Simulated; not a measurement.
`BSC(O)OC` + `O[SiH2][GeH2][F]` → `BO[SiH2][GeH2][F]` + `COC(O)S`  (ligand exchange at a B–S bond)

Isolated molecules relaxed with PBE0-D4/def2-TZVP; ΔE leaves out vibrations. CCSD(T)/CBS is the MP2 limit (def2-TZVPP, def2-QZVPP) plus CCSD(T) − MP2 in def2-TZVPP, frozen cores. For Ge outer-core shells are correlated without core-valence functions, which leaves a few kJ/mol of doubt a bond. Scalar relativity is left out up to krypton. One conformer a species, not always the lowest.

```tsv
species	CCSD(T)/CBS(def2) energy (Eh)
`BSC(O)OC`	-653.22473
`O[SiH2][GeH2][F]`	-2543.23728
`BO[SiH2][GeH2][F]`	-2568.66002
`COC(O)S`	-627.81112
```

Problem. Work out ΔE.

Solution. ΔE = (-2568.66002) + (-627.81112) − (-653.22473) − (-2543.23728) = -0.00913 Eh = -0.25 eV.

Largest T1 diagnostic among the species: 0.014.

From PBE to PBE0 (25 % exact exchange), in def2-TZVPP and without D4, ΔE moves by −0.08 eV. In def2-TZVPP, CCSD(T) changes the Hartree–Fock value by +0.29 eV (the triples alone add +0.06 eV) and MP2 changes it by +0.32 eV. The D4 term adds +0.03 eV with B3LYP and +0.02 eV with PBE0; it sums over pairs of atoms, weighted by their polarisabilities, and B3LYP, whose exchange is more repulsive, gets the larger term.

B3LYP here is the variant with VWN-RPA as its local correlation; programs differ in this.

Wall times of runs on species here: CCSD(T)/def2-TZVPP single point (4 runs), 14 s to 6.1 min each. They ran on 2 to 4 threads of various AMD EPYC, Arm Neoverse and Intel Xeon processors, plus one NVIDIA H100 GPU for one of the runs. Shared hosts and GPUs; development build.
